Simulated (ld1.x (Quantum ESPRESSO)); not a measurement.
O: PAW pseudisation with LDA (PZ), scalar-relativistic reference atom.

* Element: O
* Generator: ld1.x (Quantum ESPRESSO) 7.5
* Type: PAW
* Functional: LDA (PZ)
* Relativity: scalar-relativistic
* Frozen core: [He]
* Valence charge: 6
* Reference configuration: 2s2 2p4
* Partial waves: 2s (bound): rcut 0.95, rcutus 1.00 bohr; 2s channel at -0.15 Ry: rcut 0.95, rcutus 1.00 bohr; 2p (bound): rcut 1.55, rcutus 2.05 bohr; 2p channel at 0.6 Ry: rcut 1.55, rcutus 2.05 bohr; 3d channel at 0.4 Ry: rc 2.05 bohr
* Local potential: the d channel
* Core correction: Bessel-smoothed model core inside 1.05 bohr
* Augmentation charge: PSQ, inside the norm-conserving radii

All-electron outer shells of the reference configuration (LDA (PZ), scalar-relativistic, ld1.x):

```
shell  level (eV)  outermost node (bohr)  outermost maximum (bohr)
   1s     -510.89                      –                      0.13
   2s      -23.75                   0.28                      0.88
   2p       -9.20                      –                      0.82
```

Calculated quality:

```json
{"Cutoffs needed": "21 Ry and 40 Ry (the cutoffs (Ry, on a coarse ladder) from which the occupation-weighted sum of valence levels, in a spherical-Bessel basis at the reference potential, stays within 10 and 1 mRy of its value at 400 Ry)", "Ghost test": "no extra level below or beside the all-electron valence levels (s, p, d, f tested) (spherical-Bessel basis up to 400 Ry, 20 bohr box)", "Configuration tests": "1 of 9 tests not solved or not reliable; not counted: 2s2 2p1 (solver errors, printed error -12.0 eV)", "Lowest eigenvalue of the overlap operator": "0.24 (p channel)", "Density cutoff estimated by the generator": "207 Ry"}
```

Generation and tests took about 2.5 s on one core of a shared server CPU.
